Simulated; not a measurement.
A structure relaxed at r2SCAN-D4/def2-SVP, charge 0, singlet:

```xyz
9

Cu    0.2377   -0.7448   -0.0181
C    -0.9797    0.8901   -0.1941
C     0.2621    1.2833    0.2397
H    -1.2487    0.9228   -1.2568
H    -1.7977    0.7045    0.5125
H     0.4750    1.4236    1.3063
H     1.0240    1.6418   -0.4629
C     0.8266   -2.5064   -0.0529
N     1.2006   -3.6150   -0.0738
```

**Question.** Give its formula, name or SMILES.

**Answer.** Cu(C2H4)(CN) (C3H4CuN).

**Question.** Summarise the bond lengths by kind (pairs closer than 1.2 times the sum of covalent radii, bridged metal pairs left out).

**Answer.** 3 × C–Cu 1.86 to 2.05 Å; 1 × C–C 1.37 Å; 1 × C–N 1.17 Å; 4 × C–H 1.10 Å. The metal has 3 neighbours: C 2.05 Å, C 2.04 Å, C 1.86 Å.

The r2SCAN-D4/def2-SVP relaxation behind this (9 atoms in its input) needed 15 s of wall time on 4 threads of Arm Neoverse V2. The host was shared, so the time is rough. The program was a development build.
